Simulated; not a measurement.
Reaction (formal exchange of groups at a B–O bond): `[CH3][AlH][O]BN` + `NC(S)CS` → `NBC(N)S` + `[CH3][AlH][O]CS`

Program: an electronic-structure code. Geometries: PBE0-D4/def2-TZVP. ΔE: electronic, gas phase. CCSD(T)/CBS adds triple-zeta CCSD(T) − MP2 to the extrapolated MP2 energy (def2 sets, frozen cores). Functionals use def2-TZVPP. One conformer a species, not always the lowest. Close contacts that the SMILES don't draw, and that count in the energies: S···Al 2.56 Å in `[CH3][AlH][O]CS`.

```
             level  ΔE (eV)
           ωB97X-V     1.61
            B2PLYP     1.69
               PBE     1.43
            r2SCAN     1.53
SCS-MP2/def2-TZVPP     1.73
    MP2/def2-QZVPP     1.75
      HF/CBS(def2)     1.91
    CCSD/CBS(def2)     1.74
```

(1) What does CCSD(T)/CBS give? (An estimate is asked.)

Largest T1 diagnostic among the species: 0.012.

## Answers

(1) The calculation gave: +1.69 eV. The listed levels differ from it by -0.08, 0.00, -0.26, -0.16, 0.04, 0.06, 0.22, 0.05 eV.

In def2-TZVPP, CCSD(T) changes the Hartree–Fock value by −0.24 eV (the triples alone add −0.06 eV) and MP2 changes it by −0.17 eV. The D4 term adds −0.04 eV with B3LYP and −0.02 eV with PBE0; it sums over pairs of atoms, weighted by their polarisabilities, and B3LYP, whose exchange is more repulsive, gets the larger term.

B3LYP here is the variant with VWN-RPA as its local correlation; programs differ in this.

CCSD(T)/CBS has its own doubt, a few kJ/mol and more with outer-core shells, so smaller differences from it don't rank the levels.

Wall-clock times of runs on species here (12 atoms): PBE0-D4/def2-TZVPP single point (4 runs), 2.9 to 7.5 s each; MP2/def2-QZVPP single point (4 runs), 23 to 45 s each; PBE0-D4/def2-TZVP relaxation (4 runs), 34 s to 3.6 min each; CCSD(T)/def2-TZVPP single point (4 runs), 2.9 to 5.4 min each. They ran on 4 threads of Arm Neoverse N1 or Arm Neoverse V1 (where recorded). Some hosts were shared, and the program was a development build.
